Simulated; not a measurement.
Correlation energies from several functionals, in hartree. Species: As29+ [He] 2s2; Cm+ [Rn] 5f7 7s2; Cl15+ [He]. Calculated with a radial shooting solver on a logarithmic mesh with Libxc functionals: non-relativistic Kohn-Sham, exchange-only PBE, spin-polarised, spherical densities, point nucleus. Every spin shell is full or empty, so the densities are truly spherical. Functionals are evaluated on that one density, not self-consistently.

functional,As29+,Cm+,Cl15+
PW92,-0.47299,-10.088,-0.23273
Wigner,-0.22114,-5.0557,-0.11077
PBE,-0.11149,-6.0089,-0.048092
LYP,-0.14132,-5.1874,-0.050084
P86,-0.28983,-6.7446,-0.12630
AM05,-0.41518,-9.5404,-0.20282
TPSS,-0.11380,-6.0069,-0.049074
SCAN,-0.12000,-6.0808,-0.044831
r2SCAN,-0.12047,-6.0919,-0.044831
B95,-0.20617,-7.5179,-0.085178
Tao-Mo,-0.090066,-5.8933,-0.033450

Cost: 3 timed runs behind this took 0.09 to 0.48 s of wall time each, on one thread (processor not recorded).
